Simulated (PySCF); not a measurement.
Isomers C6H10N2O:

A. `O(C)c1c(C)cnn1C`
B. SMILES [C@@H]1(OC)CN(C=C)N=C1
C. SMILES Cc1nnc(C(C)C)o1
D. SMILES CC(C)Cc1ncno1
E. SMILES COc1cn(CC)nc1

Spectrum 1. 1H NMR (300 MHz, computed): δ 8.41 (s, 1H), 2.83 (d, 2H), 2.29 (m, 1H), 0.95 (d, 6H). 13C{1H} NMR (computed): δ 188.6 (C), 163.4 (CH), 39.4 (CH2), 34.9 (CH), 24.3 (CH3).

Spectrum 2. 1H NMR (300 MHz, computed): δ 2.99 (sept, 1H), 2.59 (s, 3H), 1.46 (d, 6H). 13C{1H} NMR (computed): δ 180.5 (C), 167.2 (C), 30.7 (CH), 25.1 (CH3), 13.5 (CH3).

Spectrum 3. 1H NMR (300 MHz, computed): δ 7.01 (s, 1H), 4.30 (s, 3H), 3.68 (s, 3H), 2.37 (s, 3H). 13C{1H} NMR (computed): δ 156.4 (C), 141.8 (CH), 97.9 (C), 58.5 (CH3), 36.7 (CH3), 12.0 (CH3).

Spectrum 4. 1H NMR (300 MHz, computed): δ 7.14 (m, 1H), 6.36 (d, 1H), 4.75 (m, 1H), 4.02 (m, 1H), 3.75 (m, 1H), 3.51 (s, 3H), 3.42 (m, 1H), 3.39 (m, 1H). 13C{1H} NMR (computed): δ 142.2 (CH), 137.3 (CH), 88.6 (CH), 83.5 (CH2), 59.2 (CH3), 52.2 (CH2).

Spectrum 5. 1H NMR (300 MHz, computed): δ 7.09 (m, 1H), 7.08 (m, 1H), 4.14 (q, 2H), 3.89 (s, 3H), 1.35 (t, 3H). 13C{1H} NMR (computed): δ 155.3 (C), 124.7 (CH), 117.1 (CH), 58.2 (CH3), 50.7 (CH2), 20.4 (CH3).

Calculated, not measured (PySCF): GFN2-xTB structure, PBE0/pcSseg-1 with gauge-including orbitals. In vacuum, equivalent nuclei averaged, a single conformation, non-relativistic.

Referencing at the same level of theory: 1H (31.72 ppm) and 13C (186.93 ppm) vs TMS. Where no couplings were computed, multiplicities follow the n + 1 count of equivalent neighbours, and m marks all less simple cases (inequivalent or close neighbours, rings, F or P nearby). Shifts are as computed. Against solution values, carbons near 30 ppm lie about +3 ppm off and those near 130 ppm about +5 ppm. Of 1211 compounds with measured shifts, 218 miss one by over three times the rms of a fit or turn the order of signals round; such compounds aren't used in these exercises.

Q: Which spectrum belongs to which compound?

A: 1–D, 2–C, 3–A, 4–B, 5–E.

- Spectrum 1 (D): 5 13C signals; δC 39.4 is an sp3 CH2 on an aromatic ring; δC 34.9 is an sp3 CH.
- Spectrum 2 (C): 5 13C signals; δC 30.7 is an sp3 CH on an aromatic ring; δC 25.1 is a methyl carbon.
- Spectrum 3 (A): 6 13C signals; δC 156.4 is an aromatic carbon bearing oxygen; δC 141.8 is an aromatic CH next to a ring nitrogen.
- Spectrum 4 (B): 6 13C signals; δC 142.2 is an alkene carbon bearing nitrogen; δC 88.6 is an sp3 CH bonded to O.
- Spectrum 5 (E): 6 13C signals; δC 155.3 is an aromatic carbon bearing oxygen; δC 117.1 is an aromatic CH next to a ring nitrogen.

Time and hardware: 5 timed runs behind this (PBE0/pcSseg-1 NMR shielding; inputs of 19 atoms) needed 33 s to 1.8 min of wall time each (median 38 s), on one thread of Arm Neoverse V1 (where recorded). Some hosts were shared with other jobs.
